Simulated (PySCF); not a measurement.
## Substituent chemical shifts

Parent skeleton `[N:1]#[C:2][CH:3]([SiH3:4])[CH:5]=[O:6]`; one hydrogen on atom 3 is replaced by X. Hydrogens on one atom are averaged.

PySCF calculation with shielding tensors at PBE0/pcSseg-1 (GIAO) and geometry: GFN2-xTB; one conformer, isolated molecule, relativity neglected, averaged over atoms made equivalent by symmetry, fast rotation or ring inversion.

Referencing at the same level of theory: NH3 for 15N (σ = 267.73 ppm); 13C (σ = 186.93 ppm), 29Si (σ = 349.16 ppm), 1H (σ = 31.72 ppm) vs TMS; 17O (σ = 336.08 ppm) vs H2O.

(1) Order these by the shift of H(Si4), most shielded first.
A. X = OCOCH3
B. X = CONH2
C. X = OC2H5
D. X = CH2OCH3

(2) Order these by the shift of C3, most shielded first.
A. X = CH2SiH3
B. X = OCH3
C. X = tBu
D. X = OC2H5
E. X = CH2OCH3
F. X = OCOCH3

(3) Order these by the shift of H(C5), most shielded first.
A. X = OCH3
B. X = CH2OCH3
C. X = C2H5
D. X = OCOCH3

Answers

(1) D (4.08 ppm), C (4.26 ppm), B (4.42 ppm), A (4.63 ppm).

(2) A (39.9 ppm), E (44.1 ppm), C (53.3 ppm), D (71.3 ppm), B (75.1 ppm), F (77.9 ppm).

(3) D (9.57 ppm), B (9.72 ppm), C (9.95 ppm), A (10.10 ppm).

Unscaled 17O shifts of doubly bonded oxygen tend to come out too high, by tens of ppm or more. Experimental scales use liquid or dissolved standards, which lie at an offset from isolated NH3 (liquid NH3: subtract about 20 ppm) and H2O (liquid H2O: subtract about 36 ppm). Unscaled 15N shifts of sp2 nitrogen come out 20 to 40 ppm too high even then.

Timing: 9 timed runs behind this (PBE0/pcSseg-1 NMR shielding; inputs of 15 to 23 atoms) needed 28 s to 2.1 min of wall time each (median 65 s), on one thread of Arm Neoverse N1 or Arm Neoverse V1. The hosts were shared with other jobs, which can slow a run.
